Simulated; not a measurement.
Species: the francium ion Fr3+. Configuration: [Hg] 6p4. All-electron calculation, scalar-relativistic Kohn-Sham, SCAN, spin-polarised, spherical densities, finite nucleus; open shells are filled with parallel spins first (spin-orbit coupling, left out, can overturn this in heavy ions); meta-GGA in the generalised Kohn-Sham scheme; Fermi nuclear charge, rms radius 5.6951 fm. Program: a radial shooting solver on a logarithmic mesh with Libxc functionals.

Unscreened Slater integrals over Kohn-Sham orbitals (hartree). They are taken over the spin-up orbitals.

integral      value
F0(6p,6p)   0.43629
F2(6p,6p)   0.24096
F0(6p,6s)   0.47113
G1(6p,6s)   0.30127
F0(6p,5d)   0.52908
F2(6p,5d)   0.17862
G1(6p,5d)  0.059720
G3(6p,5d)  0.054873
F0(6p,5p)   0.54260
F2(6p,5p)   0.14796
G0(6p,5p)  0.025877
G2(6p,5p)  0.035548
F0(6s,6s)   0.52114
F0(6s,5d)   0.61347
G2(6s,5d)   0.11400
F0(6s,5p)   0.63404
G1(6s,5p)  0.052793
F0(5d,5d)   0.87264
F2(5d,5d)   0.46124
F4(5d,5d)   0.31189
F0(5d,5p)   0.95106
F2(5d,5p)   0.49248
G1(5d,5p)   0.60932
G3(5d,5p)   0.38255
F0(5p,5p)    1.0604
F2(5p,5p)   0.57345

Derived for the open shells (J is the average intra-shell exchange parameter used in DFT+U). 6p: J = F2/5 = 0.04819 hartree.

Timing: the run behind this took 0.36 s on one thread of Arm Neoverse V2. The host was shared with other jobs.
